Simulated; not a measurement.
Se3+, configuration [Ar] 3d10 4s2 4d1 (not the ground configuration). Calculated with a radial shooting solver on a logarithmic mesh with Libxc functionals: Dirac Kohn-Sham, HCTH/407, spin-unpolarised, spherical densities, finite nucleus; open shells fill j = l - 1/2 first; Fermi nuclear charge, rms radius 4.14 fm.

Radial electron density D(r) = 4 pi r^2 rho(r):

r (bohr),D(r) (e/bohr)
0.005839,8.785
0.006744,10.92
0.007726,13.30
0.008852,16.04
0.01014,19.13
0.01171,22.74
0.01342,26.38
0.01537,30.10
0.01761,33.73
0.02034,37.19
0.0233,39.82
0.0267,41.56
0.03059,42.23
0.03505,41.75
0.04047,40.15
0.04637,38.01
0.05312,35.89
0.06086,34.54
0.07029,34.70
0.08053,36.70
0.09226,40.28
0.1057,44.57
0.1221,48.33
0.1399,49.64
0.1602,47.80
0.1836,42.98
0.212,36.11
0.2429,30.20
0.2783,26.84
0.3188,26.80
0.3682,29.39
0.4218,32.13
0.4833,32.96
0.5537,30.75
0.6344,25.82
0.7326,19.17
0.8394,13.17
0.9616,8.515
1.102,5.473
1.272,3.669
1.458,2.745
1.67,2.134
1.913,1.618
2.21,1.130
2.532,0.7560
2.9,0.4829
3.323,0.2952
3.838,0.1627
4.397,0.08138
5.037,0.03282
5.771,0.01008
6.665,0.002098
7.636,0.0003455

D(r) has 3 maxima, at r = 0.0308, 0.139, 0.472 bohr, and minima at 0.0649, 0.299 bohr, inside which lie 2.09, 11.06 electrons.

Time and hardware: the calculation behind this took 0.12 s on one thread of Arm Neoverse V2. The host was shared with other jobs.
